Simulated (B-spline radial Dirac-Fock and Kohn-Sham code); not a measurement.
Electron momentum distribution of No⁹²⁺: Compton profiles

System: the No⁹²⁺ ion in the configuration [He] 2s2 2p6.

Input of the calculation (task.json; shells as n, l, electrons):

```json
{"items": [{
  "Z": 102,
  "q": 92,
  "cfg": [[1, 0, 2], [2, 0, 2], [2, 1, 6]],
  "A": 259,
  "rrms": 5.8989,
  "do": ["scatter"],
  "s": [0.0, 0.06, 0.08, 0.1, 0.12, 0.15, 0.19, 0.24, 0.3, 0.38, 0.47, 0.59, 0.75, 0.94, 1.18, 1.48, 1.87, 2.34, 2.95, 3.7, 4.66, 5.85, 7.36],
  "pz": [0, 0.1, 0.2, 0.3, 0.4, 0.5, 0.6, 0.8, 1.0, 1.2, 1.4, 1.6, 1.8, 2.0, 2.5, 3.0, 4.0, 5.0, 7.0, 10.0, 15.0, 20.0, 30.0, 40.0, 60.0, 100.0],
  "hv_scatter": [1000, 2000, 5000, 10000, 17479.3, 20000, 30000, 1000000]
}]}
```

Run with: `python xray_run.py task.json out`

The computed values come from an atomic code on a B-spline grid: the impulse approximation on configuration-average Dirac-Fock orbitals. pz is in atomic units of momentum; subshell profiles are per electron, for a selection of subshells; open shells are spread over both j values by their weights.

| pz | J total | J 1s1/2 | J 2s1/2 | J 2p3/2 |
| --- | --- | --- | --- | --- |
| 0 | 0.1308 | 0.00623 | 0.0223 | 0.0132 |
| 1.8 | 0.1305 | 0.00623 | 0.0221 | 0.0132 |
| 2 | 0.1304 | 0.00623 | 0.0221 | 0.0132 |
| 2.5 | 0.1302 | 0.00623 | 0.0220 | 0.0132 |
| 3 | 0.1300 | 0.00622 | 0.0218 | 0.0132 |
| 4 | 0.1293 | 0.00621 | 0.0215 | 0.0132 |
| 5 | 0.1284 | 0.00620 | 0.0211 | 0.0132 |
| 7 | 0.1261 | 0.00617 | 0.0201 | 0.0131 |
| 10 | 0.1214 | 0.00611 | 0.0181 | 0.0130 |
| 15 | 0.1102 | 0.00596 | 0.0140 | 0.0124 |
| 20 | 0.09617 | 0.00576 | 0.00996 | 0.0113 |
| 30 | 0.06654 | 0.00524 | 0.00401 | 0.00809 |
| 40 | 0.04299 | 0.00462 | 0.00141 | 0.00491 |
| 60 | 0.01853 | 0.00337 | 0.000535 | 0.00147 |
| 100 | 0.005436 | 0.00159 | 0.000403 | 0.000142 |

J(0) = 0.1308. The 2p3/2 subshell gives the largest part, 40 %.

Mean momentum ⟨p⟩ by subshell (a.u.): 1s1/2 139, 2s1/2 49.8, 2p1/2 63.6, 2p3/2 47.6.
